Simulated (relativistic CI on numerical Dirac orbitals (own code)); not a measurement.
**Electric-dipole lines of Mc60+**

Calculated at this level of theory: Dirac-Coulomb-Breit CI, orbitals from a KLI potential per configuration, model QED, unscaled Slater integrals (own radial code, finite nucleus).

Configuration list (outside the closed core [Ar] 3d10): 4s²4p⁶4d¹⁰4f⁹, 4s²4p⁶4d⁹4f¹⁰, 4s²4p⁵4d¹⁰4f¹⁰, 4s²4p⁶4d¹⁰4f⁷5s², 4s4p⁶4d¹⁰4f¹⁰, 4p⁶4d¹⁰4f¹¹, 4p⁶4d¹⁰4f¹⁰5s, 4p⁶4d¹⁰4f⁹5s². Levels of other configurations are missing.

| λ vac (Å) | Lower | Upper | A (s⁻¹) | E lower (10³ cm⁻¹) | E upper (10³ cm⁻¹) |
| --- | --- | --- | --- | --- | --- |
| 26.971 | 4s²4p⁶4d¹⁰4f⁹ ⁴K°17/2 [12] | 4s²4p⁶4d⁹4f¹⁰ ⁴L19/2 [200] | 3.00e+10 | 393.8 | 4101.5 |
| 27.007 | 4s²4p⁶4d¹⁰4f⁹ ⁴M°21/2 [13] | 4s²4p⁶4d⁹4f¹⁰ ⁴L19/2 [200] | 4.94e+09 | 398.8 | 4101.5 |
| 27.038 | 4s²4p⁶4d¹⁰4f⁹ ⁴L°19/2 [14] | 4s²4p⁶4d⁹4f¹⁰ ⁴L19/2 [200] | 7.13e+09 | 403.0 | 4101.5 |
| 27.251 | 4s²4p⁶4d¹⁰4f⁹ ⁴M°21/2 [13] | 4s²4p⁶4d⁹4f¹⁰ ⁶L21/2 [199] | 1.79e+10 | 398.8 | 4068.4 |
| 27.282 | 4s²4p⁶4d¹⁰4f⁹ ⁴L°19/2 [14] | 4s²4p⁶4d⁹4f¹⁰ ⁶L21/2 [199] | 1.55e+10 | 403.0 | 4068.4 |
| 28.079 | 4s²4p⁶4d¹⁰4f⁹ ²L°17/2 [30] | 4s²4p⁶4d⁹4f¹⁰ ⁴L19/2 [200] | 3.36e+09 | 540.1 | 4101.5 |
| 29.942 | 4s²4p⁶4d¹⁰4f⁹ ⁴K°17/2 [53] | 4s²4p⁶4d⁹4f¹⁰ ⁴L19/2 [200] | 7.55e+07 | 761.7 | 4101.5 |
| 29.960 | 4s²4p⁶4d¹⁰4f⁹ ⁴M°19/2 [54] | 4s²4p⁶4d⁹4f¹⁰ ⁴L19/2 [200] | 5.05e+07 | 763.7 | 4101.5 |
| 30.232 | 4s²4p⁶4d¹⁰4f⁹ ⁴L°19/2 [60] | 4s²4p⁶4d⁹4f¹⁰ ⁴L19/2 [200] | 7.21e+06 | 793.7 | 4101.5 |
| 30.260 | 4s²4p⁶4d¹⁰4f⁹ ⁴M°19/2 [54] | 4s²4p⁶4d⁹4f¹⁰ ⁶L21/2 [199] | 5.17e+08 | 763.7 | 4068.4 |
| 30.431 | 4s²4p⁶4d¹⁰4f⁹ ²L°17/2 [66] | 4s²4p⁶4d⁹4f¹⁰ ⁴L19/2 [200] | 5.24e+08 | 815.3 | 4101.5 |
| 30.537 | 4s²4p⁶4d¹⁰4f⁹ ⁴L°19/2 [60] | 4s²4p⁶4d⁹4f¹⁰ ⁶L21/2 [199] | 2.28e+06 | 793.7 | 4068.4 |
| 30.925 | 4s²4p⁶4d¹⁰4f⁹ ²L°17/2 [80] | 4s²4p⁶4d⁹4f¹⁰ ⁴L19/2 [200] | 3.39e+08 | 867.9 | 4101.5 |
| 31.450 | 4s²4p⁶4d¹⁰4f⁹ ²M°17/2 [91] | 4s²4p⁶4d⁹4f¹⁰ ⁴L19/2 [200] | 3.24e+07 | 921.8 | 4101.5 |
| 31.763 | 4s²4p⁶4d¹⁰4f⁹ ²M°19/2 [89] | 4s²4p⁶4d⁹4f¹⁰ ⁶L21/2 [199] | 1.04e+06 | 920.1 | 4068.4 |
| 33.960 | 4s²4p⁶4d¹⁰4f⁹ ⁴M°17/2 [128] | 4s²4p⁶4d⁹4f¹⁰ ⁴L19/2 [200] | 1.37e+06 | 1156.9 | 4101.5 |
| 34.613 | 4s²4p⁶4d¹⁰4f⁹ ²M°19/2 [144] | 4s²4p⁶4d⁹4f¹⁰ ⁴L19/2 [200] | 1.61e+05 | 1212.4 | 4101.5 |
| 35.015 | 4s²4p⁶4d¹⁰4f⁹ ²M°19/2 [144] | 4s²4p⁶4d⁹4f¹⁰ ⁶L21/2 [199] | 2.86e+05 | 1212.4 | 4068.4 |
| 36.662 | 4s²4p⁶4d¹⁰4f⁹ ²L°17/2 [168] | 4s²4p⁶4d⁹4f¹⁰ ⁴L19/2 [200] | 2.54e+05 | 1373.8 | 4101.5 |

Terms are leading LS components. Brackets give the number of a level in order of energy, since labels repeat. The list gives strong lines, with weight on those to low levels, without lines whose two gauges differ by over a factor of 2.5, among the lowest 200 of 2768 levels, so that lines to higher ones, which can be the strongest, are missing. Levels whose partners in the same complex of configurations lie outside the list can be far off, and so can their lines. Rates are taken at the computed energies, electric ones in the length gauge.

At this charge energies of transitions that change n are usually good to better than 1 %, and those within a shell (Δn = 0) to a few per cent.

Problem. From the table, what is the radiative lifetime of 4s²4p⁶4d⁹4f¹⁰ ⁴L19/2?

Solution. The listed rates from this level add up to about 4.65e+10 s⁻¹, 100 % of its decay; with all channels τ = 2.15e-11 s.

LS names give the leading component of a level, which can be under half, so a name can repeat, a term be missing and a line seem to break the LS rules.

The run behind this needed 1.4 s of wall time on one thread (processor not recorded).
